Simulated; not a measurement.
Values are calculated unless marked as measured or tabulated.
Th3+, 87 electrons, occupied as [Rn] 5f1 (the NIST ground configuration).

Code: a radial shooting solver on a logarithmic mesh with Libxc functionals. Model: scalar-relativistic Kohn-Sham, TASK exchange with Perdew-Wang LDA correlation, spin-polarised, spherical densities, finite nucleus; open shells are filled with parallel spins first (spin-orbit coupling, left out, can overturn this in heavy ions); meta-GGA in the generalised Kohn-Sham scheme; Fermi nuclear charge, rms radius 5.7848 fm.

Energy parts (hartree):
total: -26433.0764
kinetic: 30777.5012
electron-nucleus: -66577.1755
Hartree: 9816.5924
exchange-correlation: -449.9946

Orbitals (lengths in bohr, moments of r in powers of bohr; r(max) is where P^2 peaks):
orbital  occ.  eigenvalue (hartree)    r(max)       <r^4>   <1/r>
1s down     1             -4044.874  0.008453   2.206e-07   117.9
1s up       1             -4044.874  0.008453   2.206e-07   117.9
2s down     1             -752.2842   0.04997  0.00003056   27.79
2s up       1             -752.2840   0.04997  0.00003056   27.79
2p down     3             -630.0852   0.04243  0.00002722   23.48
2p up       3             -630.0851   0.04243  0.00002722   23.48
3s up       1             -189.6587    0.1413    0.001081   10.27
3s down     1             -189.6548    0.1413    0.001081   10.27
3p up       3             -155.4385    0.1434    0.001269   9.047
3p down     3             -155.4344    0.1434    0.001269   9.047
3d up       5             -124.5419    0.1172   0.0009790   8.409
3d down     5             -124.5388    0.1172   0.0009789   8.409
4s up       1             -48.50966    0.3152     0.02221   4.471
4s down     1             -48.50724    0.3152     0.02221   4.471
4p up       3             -37.26905    0.3357     0.03055   3.956
4p down     3             -37.26714    0.3357     0.03055   3.956
4d up       5             -25.53037    0.3391     0.03883   3.572
4d down     5             -25.52825    0.3391     0.03883   3.572
4f up       7             -12.93672    0.2965     0.04714   3.221
4f down     7             -12.93284    0.2965     0.04709   3.221
5s up       1             -11.31722    0.6612      0.4240   1.992
5s down     1             -11.30540    0.6609      0.4228   1.994
5p up       3              -7.86541    0.7337      0.7013   1.723
5p down     3              -7.84753    0.7333      0.6986   1.725
5d up       5              -4.10945    0.8349       1.522   1.417
5d down     5              -4.08280    0.8339       1.514   1.420
6s up       1              -2.49412     1.427       10.38  0.8494
6s down     1              -2.45914     1.428       10.51  0.8483
6p up       3              -1.62831     1.687       21.17  0.6977
6p down     3              -1.59722     1.691       21.69  0.6942
5f up       1              -0.79857     1.151       15.78  0.8639

The highest occupied level is 5f up at -21.730 eV. Summed over all electrons, <r^2> = 52.02 bohr^2, which gives a Langevin (diamagnetic) susceptibility term of -41.2 x 10^-6 cm^3/mol. The density falls to 0.001 e/bohr^3 at r = 3.63 bohr. The spin density at the nucleus is -8.24 e/bohr^3 (1s 0.08, 2s -0.15, 3s -2.28, 4s 2.43, 5s -11.10, 6s 2.79).

Empty levels of this run are not shown, since the potential may be unsettled where no density lies.

The run behind this took 0.37 s of wall time on one thread (processor not recorded).
